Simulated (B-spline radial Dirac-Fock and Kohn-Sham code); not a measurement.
Electron momentum distribution of Pa¹⁵⁺: Compton profiles

System: protactinium as Pa¹⁵⁺, configuration [Xe] 4f14 5d8.

Level of theory: the impulse approximation on Dirac-Fock orbitals of the configuration average with a finite nucleus; a B-spline atomic structure program. pz is in atomic units of momentum; subshell profiles are per electron, for a selection of subshells; open shells are spread over both j values by their weights.

```csv
pz,J total,J 1s1/2,J 4s1/2,J 5p1/2,J 5d5/2
0,5.299,0.00756,0.117,0.155,0.139
0.3,5.284,0.00756,0.117,0.155,0.139
0.4,5.272,0.00756,0.116,0.154,0.139
0.5,5.256,0.00756,0.115,0.154,0.139
0.6,5.237,0.00756,0.114,0.154,0.139
0.8,5.187,0.00756,0.112,0.153,0.139
1,5.121,0.00756,0.109,0.151,0.139
1.2,5.035,0.00756,0.105,0.147,0.138
1.4,4.931,0.00755,0.101,0.142,0.136
1.6,4.806,0.00755,0.0970,0.136,0.134
1.8,4.662,0.00755,0.0922,0.127,0.130
2,4.500,0.00755,0.0872,0.117,0.124
2.5,4.045,0.00755,0.0739,0.0893,0.105
3,3.577,0.00754,0.0607,0.0612,0.0793
4,2.828,0.00752,0.0378,0.0239,0.0338
5,2.375,0.00751,0.0227,0.0127,0.0122
7,1.768,0.00746,0.0127,0.0110,0.00667
10,1.067,0.00735,0.0115,0.00330,0.00372
15,0.5270,0.00710,0.00342,0.00116,0.000549
20,0.3017,0.00677,0.00124,0.000698,0.000453
30,0.1213,0.00595,0.000822,8.63e-05,0.000190
40,0.05820,0.00503,0.000209,6.72e-05,4.88e-05
60,0.01910,0.00332,3.75e-05,3.26e-05,3.59e-06
100,0.004480,0.00129,2.27e-05,4.26e-06,< 1e-6
```

J(0) = 5.299. The 5p3/2 subshell gives the largest part, 13 %.

Mean momentum ⟨p⟩ by subshell (a.u.): 1s1/2 109, 2s1/2 38.8, 2p1/2 50.3, 2p3/2 40.8, 3s1/2 19.3, 3p1/2 22.9, 3p3/2 20.0, 3d3/2 24.1, 3d5/2 23.2, 4s1/2 10.3, 4p1/2 11.6, 4p3/2 10.4, 4d3/2 11.7, 4d5/2 11.3, 4f5/2 12.3, 4f7/2 12.2, 5s1/2 5.18, 5p1/2 5.60, 5p3/2 5.12, 5d3/2 5.36, 5d5/2 5.22.

Values without a named source are computed, but for edge energies of neutral atoms, which are taken from tables.
